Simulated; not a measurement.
Values are calculated unless marked as measured or tabulated.
Species: Rb7+. Configuration: [Ne] 3s2 3p4 3d10 4s2 4p2 (not the ground configuration). Level of theory: Dirac Kohn-Sham, exchange-only PBE, spin-unpolarised, spherical densities, point nucleus; open shells are shared between the two j in proportion to 2j + 1 (a radial shooting solver on a logarithmic mesh with Libxc functionals).

Unscreened Slater integrals over Kohn-Sham orbitals (eV). Large and small components are both included.

integral,value
"F0(4p3/2,4p3/2)",18.506
"F2(4p3/2,4p3/2)",9.8468
"F0(4p3/2,4p1/2)",18.635
"G2(4p3/2,4p1/2)",9.9035
"F0(4p3/2,4s1/2)",19.198
"G1(4p3/2,4s1/2)",13.101
"F0(4p3/2,3d5/2)",23.676
"F2(4p3/2,3d5/2)",5.9591
"G1(4p3/2,3d5/2)",1.9994
"G3(4p3/2,3d5/2)",1.9361
"F0(4p1/2,4p1/2)",18.767
"F0(4p1/2,4s1/2)",19.347
"G1(4p1/2,4s1/2)",13.267
"F0(4p1/2,3d5/2)",23.966
"G3(4p1/2,3d5/2)",1.9892
"F0(4s1/2,4s1/2)",19.999
"F0(4s1/2,3d5/2)",25.223
"G2(4s1/2,3d5/2)",2.3091
"F0(3d5/2,3d5/2)",49.892
"F2(3d5/2,3d5/2)",24.480
"F4(3d5/2,3d5/2)",15.531

Time and hardware: the run behind this took 0.14 s (wall time) on one thread (processor not recorded).
